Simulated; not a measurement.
```yaml
crystal:
  periodic: [false, false, false]
  atoms:
    - {symbol: C, position_ang: [-1.598540, 0.212260, 0.258687]}
    - {symbol: Si, position_ang: [0.101859, 0.247573, -0.558872]}
    - {symbol: C, position_ang: [1.465048, -0.579495, 0.303388]}
    - {symbol: F, position_ang: [-0.062605, -0.385779, -2.018136]}
    - {symbol: F, position_ang: [0.475236, 1.810785, -0.911686]}
    - {symbol: H, position_ang: [-1.535205, 0.793926, 1.226986]}
    - {symbol: H, position_ang: [-1.817055, -0.853540, 0.412089]}
    - {symbol: H, position_ang: [-2.290191, 0.725615, -0.373286]}
    - {symbol: H, position_ang: [1.651118, -0.066508, 1.374231]}
    - {symbol: H, position_ang: [2.370268, -0.410674, -0.227612]}
    - {symbol: H, position_ang: [1.260838, -1.581320, 0.585658]}
basis:
  gaussian: {orbitals: 6-31G, fitting: {mean_field: def2-universal-jkfit}, point_charges: [{charge: 2.00, position_ang: [5.850, -0.663, 0.778]}]}
hamiltonian: {xc: {name: r2SCAN50}}
accuracy: high
scf: {max_iter: 3}
```

```sh
$ dft run in.yaml --threads 4 --pin off --events-out ev --progress --plain --max-ram 10444MiB
```

Task: How does the program answer? (Best estimate.)

Result: Computed: The input was rejected before any iteration.
```
Error: invalid value for `basis.gaussian`: such a run doesn't read scf.max_iter; remove what it names
```
